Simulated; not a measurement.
The same ligand exchange along the group S, Se, Te.

Gas-phase electronic energies from the program, PBE0-D4/def2-TZVP geometries. CCSD(T)/CBS adds triple-zeta CCSD(T) − MP2 to the extrapolated MP2 energy (def2 sets, frozen cores). This one scheme is used for every species. Functionals use def2-TZVPP. def2 core potentials past Kr. For Se, Te outer-core shells are correlated without core-valence functions, which leaves a few kJ/mol of doubt a bond. Scalar relativity is left out up to krypton. Each species was taken in one conformer, which may not be the lowest.

| reaction | PBE-D4 (kJ/mol) | HF/CBS(def2) (kJ/mol) | r2SCAN-D4 (kJ/mol) |
| --- | --- | --- | --- |
| `CNCS` + PH₃ → `PS` + `CNC` | -55 | -56 | -56 |
| `CNC[SeH]` + PH₃ → `P[SeH]` + `CNC` | -61 | -65 | -62 |
| `CNC[TeH]` + PH₃ → `P[TeH]` + `CNC` | -69 | -74 | -70 |

(1) Give the CCSD(T)/CBS values in the same order. (Estimate.)

Largest T1 diagnostic: 0.013, for PH₃.

Answers

(1) The program gave: -52, -59, -64 kJ/mol.

Wall times of runs on species here: PBE0-D4/def2-TZVP vibrational analysis (7 runs), 8.5 s to 2.5 min each. They ran on 2 to 4 threads of various AMD EPYC, Arm Neoverse and Intel Xeon processors (where recorded). Some shared hosts; development build.
